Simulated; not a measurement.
Te40+, configuration [He] 2s1 2p6 3s2 4s1 (not the ground configuration).

Calculated with a radial shooting solver on a logarithmic mesh with Libxc functionals: Dirac Kohn-Sham, LDA (Slater exchange, Perdew-Wang correlation), spin-unpolarised, spherical densities, finite nucleus; Fermi nuclear charge, rms radius 4.7423 fm.

Energy parts (hartree):
total: -5135.99899
kinetic: 5481.76623
electron-nucleus: -11096.45839
Hartree: 561.68405
exchange-correlation: -82.99088

Orbitals (lengths in bohr, moments of r in powers of bohr; r(max) is where P^2 peaks; r(90%) holds 90 % of the orbital's charge):
orbital  occ.  eigenvalue (hartree)      <r^4>  r(90%)   r(max)     <r^2>
1s1/2       2             -1261.633  2.862e-06  0.0500  0.01794  0.001047
2s1/2       1             -271.2767  0.0004400   0.180   0.1004   0.01611
2p1/2       2             -262.0010  0.0002755   0.160  0.07683   0.01182
2p3/2       4             -251.3994  0.0003248   0.167  0.08138   0.01299
3s1/2       2             -109.4858    0.01172   0.407   0.2674   0.08971
3p1/2       0             -106.2640    0.01005   0.393   0.2506   0.08143
3p3/2       0             -103.4909    0.01116   0.404   0.2586   0.08607
3d3/2       0             -99.15794   0.006719   0.358   0.2001   0.06390
3d5/2       0             -98.47002   0.006947   0.361   0.2023   0.06513
4s1/2       1             -58.49303     0.1265   0.731   0.5268    0.3040

The highest occupied level is 4s1/2 at -1591.7 eV. The configuration is held as typed, so some empty levels lie below it. The density falls to 0.001 e/bohr^3 at r = 1.09 bohr. Summed over all electrons, <r^2> = 0.5773 bohr^2, which gives a Langevin (diamagnetic) susceptibility term of -0.457 x 10^-6 cm^3/mol.

Cost: the run behind this took 0.05 s of wall time on one thread (processor not recorded).
